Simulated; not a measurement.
Reaction (redistribution): `[NH2][AlH][CH]1CC1` + `BS[SiH3]` → `B[S][AlH][NH2]` + `[SiH3]C1CC1`

Program: an electronic-structure code. Geometries: PBE0-D4/def2-TZVP. ΔE: electronic, gas phase. CCSD(T)/CBS adds triple-zeta CCSD(T) − MP2 to the extrapolated MP2 energy (def2 sets, frozen cores). DFT in def2-TZVPP. One conformer a species, not always the lowest.

| level | ΔE (kJ/mol) |
| --- | --- |
| PBE | -49.6 |
| r2SCAN | -53.1 |

Problem. What does CCSD(T)/CBS give? (Estimate.)

Solution. The calculation gave: -54.1 kJ/mol. The listed levels differ from it by 4.5, 1.0 kJ/mol.

Largest T1 diagnostic among the species: 0.014.

In def2-TZVPP, CCSD(T) changes the Hartree–Fock value by +4.0 kJ/mol (the triples alone add +0.6 kJ/mol) and MP2 changes it by +3.9 kJ/mol.

CCSD(T)/CBS has its own doubt, a few kJ/mol and more with outer-core shells, so smaller differences from it don't rank the levels.

Wall times of runs on species here: PBE0-D4/def2-TZVP vibrational analysis (3 runs), 72 s to 3.2 min each. They ran on 2 threads of various AMD EPYC and Arm Neoverse processors. Shared hosts; development build.
